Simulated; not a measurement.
Consider the substitution at a C–O bond: `[SiH3]OC[TeH]` + CH₃NH₂ → `CNC[TeH]` + `O[SiH3]`.

Calculated with an electronic-structure code (gas phase, PBE0-D4/def2-TZVP geometries, no zero-point term in ΔE). CCSD(T)/CBS adds triple-zeta CCSD(T) − MP2 to the extrapolated MP2 energy (def2 sets, frozen cores). Functionals use def2-TZVPP. B3LYP here is the variant with VWN-RPA as its local correlation; programs differ in this. def2 core potentials past Kr. For Te outer-core shells are correlated without core-valence functions, which leaves a few kJ/mol of doubt a bond. One conformer a species, not always the lowest.

**Question.** Is it downhill or uphill in electronic energy at CCSD(T)/CBS, and by how much? (Estimate.)

**Answer.** The calculation gave: Downhill: ΔE = -27.3 kJ/mol.

**Question.** What do these levels give: PBE0-D4, B2PLYP, PBE0, B3LYP, CCSD/def2-TZVPP, HF/def2-QZVPP? (Best estimate.)

**Answer.** The program gave: PBE0-D4 -24.3, B2PLYP -25.5, PBE0 -26.0, B3LYP -22.5, CCSD/def2-TZVPP -28.3, HF/def2-QZVPP -26.0 kJ/mol.

Largest T1 diagnostic among the species: 0.012.

From PBE to PBE0 (25 % exact exchange), in def2-TZVPP and without D4, ΔE moves by −3.4 kJ/mol. The D4 term adds +3.0 kJ/mol with B3LYP and +1.7 kJ/mol with PBE0; it sums over pairs of atoms, weighted by their polarisabilities, and B3LYP, whose exchange is more repulsive, gets the larger term.

Wall-clock times of runs on species here (6 to 11 atoms): PBE0-D4/def2-TZVPP single point (4 runs), 1 to 3 s each; MP2/def2-QZVPP single point (4 runs), 4.3 to 22 s each; PBE0-D4/def2-TZVP vibrational analysis (3 runs), 22 s to 2.3 min each; CCSD(T)/def2-TZVPP single point (4 runs), 5.5 s to 3.4 min each. They ran on 2 to 4 threads of Arm Neoverse V1 (where recorded). Some hosts were shared, and the program was a development build.
